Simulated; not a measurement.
Reaction (formal loss of a carbene): `CBCC` → `CBC` + `[CH2]` (triplet)

Isolated molecules relaxed with PBE0-D4/def2-TZVP; ΔE leaves out vibrations. CCSD(T)/CBS adds triple-zeta CCSD(T) − MP2 to the extrapolated MP2 energy (def2 sets, frozen cores). This one scheme is used for every species. Functionals use def2-TZVPP. B3LYP here is the variant with VWN-RPA as its local correlation; programs differ in this. Triplets are unrestricted, without spin–orbit coupling. One conformer a species, not always the lowest.

CCSD(T)/CBS gives +426.5 kJ/mol.

Another level gave +428.5 kJ/mol. Which?
A. B3LYP/def2-TZVPP
B. PBE0-D4/def2-TZVPP
C. ωB97M-V/def2-TZVPP
D. LC-ωPBE/def2-TZVPP

C. ωB97M-V 428.5, PBE0-D4 423.9, B3LYP 407.6, LC-ωPBE 414.7 kJ/mol.

What do rigid-rotor, harmonic-oscillator terms from PBE0-D4/def2-TZVP frequencies (298.15 K, 1 bar) make of the CCSD(T)/CBS value? (An estimate is asked.)

The calculation gave: ΔZPE = -30.5 kJ/mol, ΔH = +402.9 kJ/mol, ΔS = 157 J/(mol·K), ΔG = +356.2 kJ/mol. Open shells count their whole term as degenerate.

Largest T1 diagnostic among the species: 0.011.

In def2-TZVPP, CCSD(T) changes the Hartree–Fock value by +137.1 kJ/mol (the triples alone add +11.0 kJ/mol) and MP2 changes it by +149.4 kJ/mol. At CCSD(T), def2-SVP lies −15.7 kJ/mol from the extrapolated value and def2-TZVPP −11.1 kJ/mol. Leaving LDA and LC-ωPBE aside and taking each functional with its dispersion term where it has one, the values, not all of them listed here, spread over 37.8 kJ/mol, from r2SCAN0-D4 to ωB97X-V. LDA lies +74.6 kJ/mol from PBE without D4.

CCSD(T)/CBS has its own doubt, a few kJ/mol and more with outer-core shells, so smaller differences from it don't rank the levels.

Wall times of runs on species here (3 to 13 atoms): LC-wPBE/def2-TZVPP single point, 0.55 s; PBE0-D4/def2-TZVPP single point (3 runs), 0.5 to 3.1 s each; wB97X-V/def2-TZVPP single point (3 runs), 0.96 to 7.5 s each; B97M-V/def2-TZVPP single point (3 runs), 1.1 to 8 s each; PBE0-D4/def2-TZVP relaxation (3 runs), 2.4 to 35 s each; PBE0-D4/def2-TZVP vibrational analysis (3 runs), 1.9 s to 2.7 min each. They ran on 2 threads of AMD EPYC 7R13 (where recorded). Some hosts were shared, so the times are rough. The program was a development build.
